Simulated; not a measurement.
Reactions of CH6BFOSi, SMILES `OB([SiH3])CF`.

Computed with an electronic-structure code on PBE0-D4/def2-TZVP structures; ΔE is electronic, products minus reactants. CCSD(T)/CBS is the MP2 limit (def2-TZVPP, def2-QZVPP) plus CCSD(T) − MP2 in def2-TZVPP, frozen cores. This one scheme is used for every species. DFT in def2-TZVPP. B3LYP here is the variant with VWN-RPA as its local correlation; programs differ in this. Elements past krypton have def2 core potentials. For Ge, Sb outer-core shells are correlated without core-valence functions, which leaves a few kJ/mol of doubt a bond. Scalar relativity is left out up to krypton. Each species was taken in one conformer, which may not be the lowest.

| reaction | B3LYP-D4 (kJ/mol) | HF/CBS(def2) (kJ/mol) | CCSD(T)/CBS(def2) (kJ/mol) |
| --- | --- | --- | --- |
| `OB([SiH3])CF` + `FCOC(F)F` → `OB([SiH3])OCF` + `FCC(F)F` | -126 | -130 | -129 |
| `OB([SiH3])CF` + `[NH2][SbH][OH]` → `[OH][SbH][NH][SiH3]` + `OBCF` | -79 | -97 | -81 |
| `OB([SiH3])CF` + `FCOC(F)F` → `FCC(F)OC(F)F` + `OB[SiH3]` | 26 | 16 | 21 |
| `OB([SiH3])CF` + `C[S][GeH2][Cl]` → `[SiH3][GeH2][Cl]` + `CSB(O)CF` | -51 | -47 | -51 |
| `OB([SiH3])CF` + `C=CCN` → `C=CCN[SiH3]` + `OBCF` | -71 | -87 | -70 |
| `OB([SiH3])CF` + `C#CCO` → `C#CCOCF` + `OB[SiH3]` | 35 | 28 | 37 |
| `OB([SiH3])CF` + `[CH3][SbH][CH3]` → `[CH3][Sb]([CH3])[SiH3]` + `OBCF` | -51 | -51 | -54 |
| `OB([SiH3])CF` + `C[SiH2][SiH](F)Cl` → `OB(Cl)CF` + `C[SiH2][SiH](F)[SiH3]` | 8 | 13 | 10 |
| `OB([SiH3])CF` + `C=O` → `O=CB(O)[SiH3]` + `CF` | -4 | 0 | -7 |
| `OB([SiH3])CF` + `CC=N` → `CB(O)[SiH3]` + `N=CCF` | -12 | -10 | -14 |

Largest T1 diagnostic: 0.016, for `O=CB(O)[SiH3]`.

Wall times of runs on species here (4 to 14 atoms): PBE0-D4/def2-TZVPP single point (27 runs), 0.35 to 6.5 s each on 2 to 4 threads, plus one NVIDIA H100 GPU for 2 of the runs; CCSD(T)/def2-TZVPP single point (27 runs), 1 s to 9.3 min each on 2 to 4 threads, plus one NVIDIA H100 GPU for 2 of the runs. They ran on various AMD EPYC, Arm Neoverse and Intel Xeon processors (where recorded). Some hosts and some GPUs were shared, so the times are rough. The program was a development build.
